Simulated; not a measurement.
Reactions of C2H7GeNSi, SMILES `C[SiH]([GeH3])C#N`.

Program: an electronic-structure code. Geometries: PBE0-D4/def2-TZVP. ΔE: electronic, gas phase. CBS: MP2 limit from def2 TZ/QZ plus the TZ coupled-cluster correction, frozen cores. This one scheme is used for every species, atoms too. DFT in def2-TZVPP. B3LYP here is the variant with VWN-RPA as its local correlation; programs differ in this. No spin–orbit coupling; open shells (•) take unrestricted orbitals. Spin–orbit coupling would lower the free atoms: a little for C, Si; clearly for Ge. For Ge outer-core shells are correlated without core-valence functions, so the limit isn't a true one: a few kJ/mol of doubt a bond, and 10 to 20 or more in all where bonds break to atoms. Scalar relativity is left out up to krypton. Each species was taken in one conformer, which may not be the lowest.

```csv
reaction,MP2/CBS(def2) (eV),B3LYP-D4 (eV)
`C[SiH]([GeH3])C#N` → `[GeH3]`• + `C[SiH]C#N`•,3.60,3.16
`C[SiH]([GeH3])C#N` + H₂ → `C[SiH2][GeH3]` + `C#N`,0.37,0.29
`C[SiH]([GeH3])C#N` → 2 C• + Ge• + 7 H• + N• + Si•,44.91,44.42
`C[SiH]([GeH3])C#N` + H₂ → `C[SiH2]C#N` + GeH₄,0.02,-0.04
`C[SiH]([GeH3])C#N` + `CBS` → `CB[S][GeH3]` + `C[SiH2]C#N`,-0.31,-0.24
`C[SiH]([GeH3])C#N` + CH₄ → `C[SiH](C)C#N` + GeH₄,0.16,0.19
`C[SiH]([GeH3])C#N` + propane → `CC(C)C#N` + `C[SiH2][GeH3]`,0.51,0.49
`C[SiH]([GeH3])C#N` → `C[SiH2]C#N` + `[GeH2]`,2.08,1.78
`C[SiH]([GeH3])C#N` + H₂O → `N#CO` + `C[SiH2][GeH3]`,1.56,1.28
`C[SiH]([GeH3])C#N` + `O[SiH2][SiH3]` → `O[SiH2][SiH2][GeH3]` + `C[SiH2]C#N`,-0.10,-0.08
```

Problem. Give the CCSD(T)/CBS values in the same order. (An estimate is asked.)

Solution. The calculation gave: 3.43, 0.28, 44.49, -0.02, -0.26, 0.17, 0.50, 1.93, 1.48, -0.10 eV.

Largest T1 diagnostic: 0.022, for `C[SiH]C#N`•.

Wall times of runs on species here (2 to 12 atoms): PBE0-D4/def2-TZVPP single point (19 runs), 0.05 to 4.3 s each; B3LYP-D4/def2-TZVPP single point (19 runs), 0.1 to 7 s each; PBE0-D4/def2-TZVP relaxation (19 runs), 0.15 to 70 s each; PBE0-D4/def2-TZVP vibrational analysis (17 runs), 0.15 s to 5.5 min each. They ran on 2 to 4 threads of various AMD EPYC, Arm Neoverse and Intel Xeon processors (where recorded). Some hosts were shared with other jobs. The program was a development build.
